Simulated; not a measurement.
**Nudged elastic band run: H6O4W**

Input file:

```yaml
crystal:
  periodic: [false, false, false]
  atoms:
    - { symbol: W, position_ang: [0.085316, 0.087806, -0.097429] }
    - { symbol: H, position_ang: [0.059287, -1.088079, 1.112955] }
    - { symbol: O, position_ang: [1.799752, 0.279561, 0.638583] }
    - { symbol: H, position_ang: [2.299779, -0.331504, 1.157054] }
    - { symbol: O, position_ang: [-0.187715, 1.916963, -0.583729] }
    - { symbol: H, position_ang: [-0.76024, 2.534329, -0.153794] }
    - { symbol: O, position_ang: [-1.554467, 0.484624, 0.84045] }
    - { symbol: H, position_ang: [-1.986072, -0.178367, 1.355433] }
    - { symbol: H, position_ang: [-0.750403, -1.331415, -0.39218] }
    - { symbol: O, position_ang: [0.589381, -0.411548, -1.853202] }
    - { symbol: H, position_ang: [1.038981, 0.248931, -2.368841] }
basis:
  gaussian: { orbitals: def2-SVP }
hamiltonian:
  xc: hf
neb:
  order_check: false
  images: 7
  f_tol: 0.05
  max_iterations: 60
  final_atoms:
    - { symbol: W, position_ang: [-0.98829625, 0.14461437, -0.04977609] }
    - { symbol: H, position_ang: [2.12194229, 0.71132991, 0.34598724] }
    - { symbol: O, position_ang: [2.5742538, -0.0121361, -0.06961953] }
    - { symbol: H, position_ang: [2.87209176, -0.56278961, 0.6385643] }
    - { symbol: O, position_ang: [0.03391365, 1.63979663, 0.57710416] }
    - { symbol: H, position_ang: [0.07270235, 2.51106076, 0.21454882] }
    - { symbol: O, position_ang: [-2.6744703, -0.58353586, -0.27251339] }
    - { symbol: H, position_ang: [-3.6087529, -0.54875203, -0.15614868] }
    - { symbol: H, position_ang: [-0.81133594, -0.44241528, 1.53858321] }
    - { symbol: O, position_ang: [0.063201, -0.19367823, -1.56530382] }
    - { symbol: H, position_ang: [0.97834954, -0.45219357, -1.54612621] }
  initial_path:
    images:
      - { positions_ang: [[0.085316, 0.087806, -0.097429], [0.059287, -1.088079, 1.112955], [1.799752, 0.279561, 0.638583], [2.299779, -0.331504, 1.157054], [-0.187715, 1.916963, -0.583729], [-0.76024, 2.534329, -0.153794], [-1.554467, 0.484624, 0.84045], [-1.986072, -0.178367, 1.355433], [-0.750403, -1.331415, -0.39218], [0.589381, -0.411548, -1.853202], [1.038981, 0.248931, -2.368841]] }
      - { positions_ang: [[0.06204216, 0.06657813, -0.07231578], [0.24621452, -0.81906254, 1.27009654], [1.82994681, 0.19294281, 0.71102009], [2.27926814, -0.50666312, 1.09629686], [-0.12267263, 1.92300253, -0.44228642], [-0.70971355, 2.4749994, -0.29586314], [-1.65232347, 0.38432685, 0.63829192], [-2.05792177, -0.13855938, 1.26200671], [-0.58253087, -1.42744454, -0.28872825], [0.43268127, -0.3128802, -1.87406373], [0.90860839, 0.37406106, -2.3491548]] }
      - { positions_ang: [[0.03876833, 0.04535027, -0.04720256], [0.43314204, -0.55004608, 1.42723809], [1.86014162, 0.10632463, 0.78345719], [2.25875728, -0.68182225, 1.03553971], [-0.05763026, 1.92904206, -0.30084384], [-0.65918709, 2.4156698, -0.43793228], [-1.75017994, 0.28402969, 0.43613384], [-2.12977154, -0.09875176, 1.16858042], [-0.41465874, -1.52347408, -0.1852765], [0.27598154, -0.2142124, -1.89492547], [0.77823577, 0.49919111, -2.32946859]] }
      - { positions_ang: [[0.01549449, 0.0241224, -0.02208934], [0.62006957, -0.28102961, 1.58437963], [1.89033643, 0.01970644, 0.85589428], [2.23824642, -0.85698137, 0.97478257], [0.0074121, 1.93508158, -0.15940127], [-0.60866064, 2.3563402, -0.58000142], [-1.84803642, 0.18373254, 0.23397576], [-2.2016213, -0.05894414, 1.07515413], [-0.24678662, -1.61950361, -0.08182475], [0.1192818, -0.1155446, -1.9157872], [0.64786316, 0.62432117, -2.30978239]] }
      - { positions_ang: [[-0.00777935, 0.00289453, 0.00302389], [0.80699709, -0.01201315, 1.74152117], [1.92053124, -0.06691175, 0.92833137], [2.21773556, -1.0321405, 0.91402542], [0.07245447, 1.94112111, -0.01795869], [-0.55813418, 2.2970106, -0.72207056], [-1.94589289, 0.08343539, 0.03181768], [-2.27347107, -0.01913651, 0.98172784], [-0.07891449, -1.71553315, 0.02162699], [-0.03741793, -0.01687679, -1.93664893], [0.51749055, 0.74945123, -2.29009618]] }
      - { positions_ang: [[-0.25290857, 0.03832449, -0.01017611], [1.13573339, 0.16882261, 1.39263769], [2.08396188, -0.05321784, 0.67884365], [2.38132461, -0.91480278, 0.84516014], [0.06281927, 1.86578999, 0.13080702], [-0.40042505, 2.35052314, -0.48791572], [-2.12803724, -0.08330742, -0.04426509], [-2.60729153, -0.15154039, 0.69725871], [-0.26201985, -1.39725368, 0.40086605], [-0.0122632, -0.06107715, -1.84381265], [0.6327053, 0.44904003, -2.10410369]] }
      - { positions_ang: [[-0.4980378, 0.07375445, -0.0233761], [1.46446969, 0.34965838, 1.0437542], [2.24739252, -0.03952393, 0.42935592], [2.54491366, -0.79746505, 0.77629486], [0.05318406, 1.79045887, 0.27957273], [-0.24271592, 2.40403568, -0.25376087], [-2.31018159, -0.25005024, -0.12034786], [-2.94111199, -0.28394427, 0.41278958], [-0.44512521, -1.07897421, 0.7801051], [0.01289154, -0.10527751, -1.75097637], [0.74792004, 0.14862883, -1.9181112]] }
      - { positions_ang: [[-0.74316702, 0.10918441, -0.0365761], [1.79320599, 0.53049415, 0.69487072], [2.41082316, -0.02583001, 0.1798682], [2.70850271, -0.68012733, 0.70742958], [0.04354886, 1.71512775, 0.42833845], [-0.08500678, 2.45754822, -0.01960603], [-2.49232595, -0.41679305, -0.19643063], [-3.27493244, -0.41634815, 0.12832045], [-0.62823058, -0.76069475, 1.15934416], [0.03804627, -0.14947787, -1.65814009], [0.86313479, -0.15178237, -1.7321187]] }
      - { positions_ang: [[-0.98829625, 0.14461437, -0.04977609], [2.12194229, 0.71132991, 0.34598724], [2.5742538, -0.0121361, -0.06961953], [2.87209176, -0.56278961, 0.6385643], [0.03391365, 1.63979663, 0.57710416], [0.07270235, 2.51106076, 0.21454882], [-2.6744703, -0.58353586, -0.27251339], [-3.6087529, -0.54875203, -0.15614868], [-0.81133594, -0.44241528, 1.53858321], [0.063201, -0.19367823, -1.56530382], [0.97834954, -0.45219357, -1.54612621]] }
```

Command:

```bash
$ dft run input.yaml --threads 2 --pin off --max-ram 3072MiB --backend cpu --events-out ev --progress --plain --runs-dir out
```

Output, in part (warnings, iteration lines):

```
NEB end point (image 0): max|allowed force component| = 1.562e-2 eV/Å (the criterion of neb.relax_end_points is 1.000e-2)
NEB end point (image 8): max|allowed force component| = 2.652e-2 eV/Å (the criterion of neb.relax_end_points is 1.000e-2)
NEB iter   1: max|band force component| = 1.494e1 eV/Å  barrier→ = 5.8829 eV  barrier← = 6.3394 eV  Δτ_max = 0.2000 Å  (1173 SCF iters)
NEB iter   2: max|band force component| = 4.167e0 eV/Å  barrier→ = 4.3768 eV  barrier← = 4.8333 eV  Δτ_max = 0.2000 Å  (473 SCF iters)
NEB iter   3: max|band force component| = 3.395e0 eV/Å  barrier→ = 2.5868 eV  barrier← = 3.0434 eV  Δτ_max = 0.2000 Å  (431 SCF iters)
NEB iter   4: max|band force component| = 8.083e0 eV/Å  barrier→ = 2.7853 eV  barrier← = 3.2418 eV  Δτ_max = 0.1012 Å  (428 SCF iters)
NEB iter   5: max|band force component| = 3.097e0 eV/Å  barrier→ = 2.8311 eV  barrier← = 3.2876 eV  Δτ_max = 0.2000 Å  (437 SCF iters)
NEB iter   6: max|band force component| = 1.181e0 eV/Å  barrier→ = 2.7423 eV  barrier← = 3.1988 eV  Δτ_max = 0.1985 Å  (417 SCF iters)
NEB iter   7: max|band force component| = 1.303e0 eV/Å  barrier→ = 2.3190 eV  barrier← = 2.7756 eV  Δτ_max = 0.1014 Å  (428 SCF iters)
NEB iter   8: max|band force component| = 1.399e0 eV/Å  barrier→ = 1.7450 eV  barrier← = 2.2015 eV  Δτ_max = 0.1012 Å  (387 SCF iters)
NEB iter   9: max|band force component| = 1.042e0 eV/Å  barrier→ = 1.3696 eV  barrier← = 1.8261 eV  Δτ_max = 0.2000 Å  (401 SCF iters)
NEB iter  10: max|band force component| = 9.586e-1 eV/Å  barrier→ = 0.9636 eV  barrier← = 1.4201 eV  Δτ_max = 0.2000 Å  (401 SCF iters)
NEB iter  11: max|band force component| = 1.279e0 eV/Å  barrier→ = 1.3575 eV  barrier← = 1.8140 eV  Δτ_max = 0.1007 Å  (404 SCF iters)
NEB iter  12: max|band force component| = 1.335e0 eV/Å  barrier→ = 1.4833 eV  barrier← = 1.9398 eV  Δτ_max = 0.0997 Å  (410 SCF iters)
NEB iter  13: max|band force component| = 1.370e0 eV/Å  barrier→ = 1.8379 eV  barrier← = 2.2944 eV  Δτ_max = 0.1003 Å  (403 SCF iters)
NEB iter  14: max|band force component| = 1.321e0 eV/Å  barrier→ = 1.8859 eV  barrier← = 2.3424 eV  Δτ_max = 0.2000 Å  (392 SCF iters)
NEB iter  15: max|band force component| = 1.311e0 eV/Å  barrier→ = 2.0505 eV  barrier← = 2.5071 eV  Δτ_max = 0.2000 Å  (401 SCF iters)
NEB iter  16: max|band force component| = 1.185e0 eV/Å  barrier→ = 2.1815 eV  barrier← = 2.6381 eV  Δτ_max = 0.2000 Å  (411 SCF iters)
NEB iter  17: max|band force component| = 1.374e0 eV/Å  barrier→ = 2.2825 eV  barrier← = 2.7390 eV  Δτ_max = 0.1029 Å  (387 SCF iters)
NEB iter  18: max|band force component| = 1.640e0 eV/Å  barrier→ = 2.2035 eV  barrier← = 2.6600 eV  Δτ_max = 0.0503 Å  (393 SCF iters)
NEB iter  19: max|band force component| = 1.311e0 eV/Å  barrier→ = 2.0212 eV  barrier← = 2.4777 eV  Δτ_max = 0.1005 Å  (405 SCF iters)
NEB iter  20: max|band force component| = 1.451e0 eV/Å  barrier→ = 1.6856 eV  barrier← = 2.1421 eV  Δτ_max = 0.1009 Å  (393 SCF iters)
NEB iter  21: max|band force component| = 1.945e0 eV/Å  barrier→ = 1.3876 eV  barrier← = 1.8441 eV  Δτ_max = 0.0502 Å  (395 SCF iters)
NEB iter  22: max|band force component| = 1.696e0 eV/Å  barrier→ = 1.1864 eV  barrier← = 1.6429 eV  Δτ_max = 0.0502 Å  (392 SCF iters)
NEB iter  23: max|band force component| = 1.115e0 eV/Å  barrier→ = 1.0435 eV  barrier← = 1.5000 eV  Δτ_max = 0.0996 Å  (381 SCF iters)
NEB iter  24: max|band force component| = 7.048e-1 eV/Å  barrier→ = 0.7883 eV  barrier← = 1.2448 eV  Δτ_max = 0.2000 Å  (374 SCF iters)
NEB iter  25: max|band force component| = 8.512e-1 eV/Å  barrier→ = 0.5985 eV  barrier← = 1.0550 eV  Δτ_max = 0.1014 Å  (389 SCF iters)
NEB iter  26: max|band force component| = 6.688e-1 eV/Å  barrier→ = 0.6276 eV  barrier← = 1.0841 eV  Δτ_max = 0.1008 Å  (381 SCF iters)
NEB iter  27: max|band force component| = 5.695e-1 eV/Å  barrier→ = 0.5972 eV  barrier← = 1.0537 eV  CI = image 4  Δτ_max = 0.1000 Å  (376 SCF iters)
NEB iter  28: max|band force component| = 1.071e0 eV/Å  barrier→ = 0.7876 eV  barrier← = 1.2441 eV  CI = image 4  Δτ_max = 0.0501 Å  (383 SCF iters)
NEB iter  29: max|band force component| = 1.105e0 eV/Å  barrier→ = 0.8048 eV  barrier← = 1.2613 eV  CI = image 4  Δτ_max = 0.0996 Å  (378 SCF iters)
NEB iter  30: max|band force component| = 1.106e0 eV/Å  barrier→ = 0.8158 eV  barrier← = 1.2723 eV  CI = image 4  Δτ_max = 0.1969 Å  (368 SCF iters)
NEB iter  31: max|band force component| = 9.861e-1 eV/Å  barrier→ = 0.7676 eV  barrier← = 1.2242 eV  CI = image 4  Δτ_max = 0.1962 Å  (374 SCF iters)
NEB iter  32: max|band force component| = 9.409e-1 eV/Å  barrier→ = 0.7988 eV  barrier← = 1.2553 eV  CI = image 4  Δτ_max = 0.1961 Å  (380 SCF iters)
NEB iter  33: max|band force component| = 1.098e0 eV/Å  barrier→ = 0.8839 eV  barrier← = 1.3404 eV  CI = image 4  Δτ_max = 0.1939 Å  (360 SCF iters)
NEB iter  34: max|band force component| = 1.643e0 eV/Å  barrier→ = 1.2821 eV  barrier← = 1.7386 eV  CI = image 4  Δτ_max = 0.1000 Å  (360 SCF iters)
NEB iter  35: max|band force component| = 1.921e0 eV/Å  barrier→ = 1.3033 eV  barrier← = 1.7598 eV  CI = image 4  Δτ_max = 0.1628 Å  (362 SCF iters)
NEB iter  36: max|band force component| = 2.778e0 eV/Å  barrier→ = 1.6892 eV  barrier← = 2.1458 eV  CI = image 4  Δτ_max = 0.1098 Å  (373 SCF iters)
NEB iter  37: max|band force component| = 3.043e0 eV/Å  barrier→ = 1.8334 eV  barrier← = 2.2899 eV  CI = image 4  Δτ_max = 0.2000 Å  (380 SCF iters)
NEB iter  38: max|band force component| = 4.080e0 eV/Å  barrier→ = 1.9632 eV  barrier← = 2.4197 eV  CI = image 4  Δτ_max = 0.1979 Å  (363 SCF iters)
NEB iter  39: max|band force component| = 4.055e0 eV/Å  barrier→ = 1.9002 eV  barrier← = 2.3567 eV  CI = image 4  Δτ_max = 0.2000 Å  (379 SCF iters)
NEB iter  40: max|band force component| = 4.289e0 eV/Å  barrier→ = 2.1204 eV  barrier← = 2.5769 eV  CI = image 4  Δτ_max = 0.2000 Å  (375 SCF iters)
NEB iter  41: max|band force component| = 4.642e0 eV/Å  barrier→ = 1.8118 eV  barrier← = 2.2683 eV  CI = image 4  Δτ_max = 0.2000 Å  (379 SCF iters)
NEB iter  42: max|band force component| = 4.034e0 eV/Å  barrier→ = 1.6627 eV  barrier← = 2.1192 eV  CI = image 4  Δτ_max = 0.2000 Å  (382 SCF iters)
NEB iter  43: max|band force component| = 4.420e0 eV/Å  barrier→ = 1.6008 eV  barrier← = 2.0573 eV  CI = image 4  Δτ_max = 0.1988 Å  (386 SCF iters)
NEB iter  44: max|band force component| = 4.894e0 eV/Å  barrier→ = 1.6984 eV  barrier← = 2.1549 eV  CI = image 4  Δτ_max = 0.2000 Å  (372 SCF iters)
NEB iter  45: max|band force component| = 4.788e0 eV/Å  barrier→ = 1.6917 eV  barrier← = 2.1482 eV  CI = image 4  Δτ_max = 0.2000 Å  (373 SCF iters)
NEB iter  46: max|band force component| = 4.827e0 eV/Å  barrier→ = 1.6575 eV  barrier← = 2.1140 eV  CI = image 4  Δτ_max = 0.1986 Å  (368 SCF iters)
NEB iter  47: max|band force component| = 5.194e0 eV/Å  barrier→ = 1.8327 eV  barrier← = 2.2892 eV  CI = image 4  Δτ_max = 0.1990 Å  (393 SCF iters)
NEB iter  48: max|band force component| = 4.848e0 eV/Å  barrier→ = 1.7329 eV  barrier← = 2.1894 eV  CI = image 4  Δτ_max = 0.1990 Å  (380 SCF iters)
NEB iter  49: max|band force component| = 5.265e0 eV/Å  barrier→ = 1.8835 eV  barrier← = 2.3400 eV  CI = image 4  Δτ_max = 0.1992 Å  (379 SCF iters)
NEB iter  50: max|band force component| = 5.618e0 eV/Å  barrier→ = 2.0334 eV  barrier← = 2.4899 eV  CI = image 4  Δτ_max = 0.1988 Å  (387 SCF iters)
NEB iter  51: max|band force component| = 5.268e0 eV/Å  barrier→ = 1.9525 eV  barrier← = 2.4090 eV  CI = image 4  Δτ_max = 0.1973 Å  (377 SCF iters)
NEB iter  52: max|band force component| = 4.940e0 eV/Å  barrier→ = 1.7592 eV  barrier← = 2.2157 eV  CI = image 4  Δτ_max = 0.1987 Å  (393 SCF iters)
NEB iter  53: max|band force component| = 5.083e0 eV/Å  barrier→ = 1.8365 eV  barrier← = 2.2930 eV  CI = image 4  Δτ_max = 0.1977 Å  (378 SCF iters)
NEB iter  54: max|band force component| = 4.867e0 eV/Å  barrier→ = 1.7123 eV  barrier← = 2.1688 eV  CI = image 4  Δτ_max = 0.1973 Å  (367 SCF iters)
NEB iter  55: max|band force component| = 5.252e0 eV/Å  barrier→ = 1.9752 eV  barrier← = 2.4317 eV  CI = image 4  Δτ_max = 0.1901 Å  (377 SCF iters)
NEB iter  56: max|band force component| = 4.731e0 eV/Å  barrier→ = 1.6735 eV  barrier← = 2.1300 eV  CI = image 4  Δτ_max = 0.1973 Å  (359 SCF iters)
NEB iter  57: max|band force component| = 5.133e0 eV/Å  barrier→ = 1.8563 eV  barrier← = 2.3128 eV  CI = image 4  Δτ_max = 0.2000 Å  (365 SCF iters)
NEB iter  58: max|band force component| = 4.903e0 eV/Å  barrier→ = 1.7176 eV  barrier← = 2.1741 eV  CI = image 4  Δτ_max = 0.2000 Å  (385 SCF iters)
NEB iter  59: max|band force component| = 4.801e0 eV/Å  barrier→ = 1.6862 eV  barrier← = 2.1427 eV  CI = image 4  Δτ_max = 0.2000 Å  (415 SCF iters)
NEB iter  60: max|band force component| = 4.494e0 eV/Å  barrier→ = 1.5519 eV  barrier← = 2.0084 eV  CI = image 4  Δτ_max = 0.1970 Å  (379 SCF iters)
Error: NEB band did not converge after 60 iterations: max|band force component| = 4.49e0 eV/Å (threshold 5.0e-2); raise `neb.max_iterations` in a new run, which can start from the last band evaluated (`neb.initial_path`, with `crystal.atoms` and `neb.final_atoms` set to its first and last images), …
```

It did not converge within its limit. The band didn't meet its force threshold, so its energies are provisional: the largest band force was still 4.49 eV/Å, and over the last iterations the top moved between 1.55 and 1.72 eV. Neighbouring images lie up to 3.5 Å apart, so the band is torn or far too coarse. Inner images lie below an end point, which means an intermediate or an end that isn't the lowest structure nearby. The orbitals stay closed-shell, which can raise the energy where a bond breaks towards radicals; this wasn't checked here.

Final band (atoms are numbered from 1 in the order of the input):

```tsv
image	path coordinate (Å)	energy (kcal/mol)	W1–H2 (Å)	W1–O3 (Å)	H2–O3 (Å)
0	0.00	0.0	1.69	1.88	2.26
1	3.50	5.0	1.68	1.95	2.38
2	7.00	9.7	1.67	1.88	3.09
3	10.49	-2.6	1.67	1.90	2.42
4	13.97	35.8	1.70	1.88	2.20
5	16.17	2.1	2.70	3.09	0.95
6	18.38	-3.4	3.17	3.90	0.95
7	20.58	-6.1	3.22	3.49	0.95
8	22.79	-10.5	3.19	3.57	0.95
```

Run time: 13 min on 2 threads of Arm Neoverse V2, with other jobs on the host, peak memory 0.32 GiB.
